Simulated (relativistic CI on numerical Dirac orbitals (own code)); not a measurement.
Forbidden transitions in Sg59+

Computed by Dirac-Coulomb-Breit CI, KLI orbitals optimised for each configuration, QED by a radiative potential, unscaled Slater integrals (own radial code, finite nucleus).

CI space (outside the closed core [Ar] 3d10): 4s2.4p6.4d10.4f, 4s2.4p6.4d9.4f2, 4s2.4p5.4d10.4f2, 4s2.4p6.4d10.5s, 4s2.4p6.4d10.5p, 4s.4p6.4d10.4f2, 4s2.4p6.4d9.4f.5s, 4s2.4p6.4d10.5d, 4s2.4p6.4d9.4f.5p, 4s2.4p6.4d10.5f, 4s2.4p6.4d10.5g, 4s2.4p5.4d10.4f.5s, 4s2.4p6.4d10.6s, 4s2.4p6.4d9.4f.5f, 4s2.4p6.4d10.6p, 4s2.4p6.4d10.6d, 4s2.4p6.4d10.6f, 4s.4p6.4d10.5s2, 4s2.4p6.4d10.7s, 4s2.4p6.4d10.7p, 4s.4p6.4d10.4f.5p, 4s.4p6.4d10.5s.5d, 4s2.4p6.4d10.8s, 4p6.4d10.4f3, 4p6.4d9.4f4, 4p5.4d10.4f4, 4p6.4d9.4f3.5s. Double excitations out of closed p, d and f shells are left out; levels of such configurations are missing from the list, as are those of other unlisted configurations, and high levels can miss mixing partners. These lack a partner that the ground configuration has and come out too high: 4s2.4p6.4d9.4f.5p, 4s2.4p5.4d10.4f.5s, 4s2.4p6.4d9.4f.5f.

```csv
λ vac (nm),Lower,Upper,Type,A (s⁻¹),E lower (eV),E upper (eV)
3.0883,4s2.4p6.4d10.4f 2F°_7/2 [2],4s2.4p6.4d9.4f2 2H_11/2 [53],M2,1.89e+05,34.549,436.013
3.0902,4s2.4p6.4d10.4f 2F°_5/2 [1],4s2.4p6.4d9.4f2 4D_1/2 [30],M2,4.96e+05,0.000,401.218
3.1238,4s2.4p6.4d10.4f 2F°_7/2 [2],4s2.4p6.4d9.4f2 2H_11/2 [50],M2,1.80e+05,34.549,431.455
10.770,4s2.4p6.4d9.4f2 4D_3/2 [10],4s2.4p6.4d9.4f2 2P_1/2 [69],M1,5.20e+06,369.241,484.361
11.074,4s2.4p6.4d9.4f2 4P_1/2 [12],4s2.4p6.4d9.4f2 2P_1/2 [69],M1,5.71e+06,372.397,484.361
11.366,4s2.4p6.4d9.4f2 2K_13/2 [6],4s2.4p6.4d9.4f2 4K_11/2 [65],M1,8.45e+06,360.294,469.381
11.878,4s2.4p6.4d9.4f2 4I_11/2 [9],4s2.4p6.4d9.4f2 4K_11/2 [65],M1,1.93e+06,364.997,469.381
31.300,4s2.4p6.4d9.4f2 4H_11/2 [32],4s2.4p6.4d9.4f2 4H_13/2 [56],M1,3.04e+05,405.193,444.804
32.314,4s2.4p6.4d9.4f2 2K_13/2 [6],4s2.4p6.4d9.4f2 4I_13/2 [25],M1,1.21e+05,360.294,398.662
33.866,4s2.4p6.4d9.4f2 4H_11/2 [19],4s2.4p6.4d9.4f2 4H_13/2 [49],M1,1.56e+05,393.700,430.310
34.339,4s2.4p6.4d9.4f2 4I_13/2 [25],4s2.4p6.4d9.4f2 4I_15/2 [52],M1,2.80e+05,398.662,434.769
35.384,4s2.4p6.4d9.4f2 4H_13/2 [21],4s2.4p6.4d9.4f2 4H_13/2 [49],M1,1.63e+05,395.271,430.310
35.887,4s2.4p6.4d10.4f 2F°_5/2 [1],4s2.4p6.4d10.4f 2F°_7/2 [2],M1,2.48e+05,0.000,34.549
36.027,4s2.4p6.4d9.4f2 4K_15/2 [16],4s2.4p6.4d9.4f2 4K_17/2 [45],M1,3.50e+05,390.786,425.201
36.054,4s2.4p6.4d9.4f2 4I_11/2 [9],4s2.4p6.4d9.4f2 2H_11/2 [26],M1,1.56e+05,364.997,399.385
36.828,4s2.4p6.4d9.4f2 4I_11/2 [9],4s2.4p6.4d9.4f2 4I_13/2 [25],M1,2.44e+05,364.997,398.662
38.934,4s2.4p6.4d9.4f2 2H_9/2 [13],4s2.4p6.4d9.4f2 4H_11/2 [32],M1,2.64e+05,373.348,405.193
40.194,4s2.4p6.4d9.4f2 4H_9/2 [7],4s2.4p6.4d9.4f2 4H_11/2 [19],M1,2.20e+05,362.853,393.700
40.661,4s2.4p6.4d9.4f2 2K_13/2 [6],4s2.4p6.4d9.4f2 4K_15/2 [16],M1,3.20e+05,360.294,390.786
40.954,4s2.4p6.4d9.4f2 4I_11/2 [9],4s2.4p6.4d9.4f2 4H_13/2 [21],M1,1.07e+05,364.997,395.271
```

Terms are leading LS components. Brackets give the number of a level in order of energy, since labels repeat. The list gives strong lines, with weight on those to low levels, among the lowest 400 of 3043 levels, so that lines to higher ones, which can be the strongest, are missing. Levels whose partners in the same complex of configurations lie outside the list can be far off, and so can their lines. Rates are taken at the computed energies, electric ones in the length gauge.

At this charge energies of transitions that change n are usually good to better than 1 %, and those within a shell (Δn = 0) to a few per cent.

LS names give the leading component of a level, which can be under half, so a name can repeat, a term be missing and a line seem to break the LS rules.

The calculation behind this took 5.2 s (wall time) on one thread of Intel Xeon Platinum 8259CL (Skylake/Cascade Lake). The host was shared with other jobs, which can slow a run.
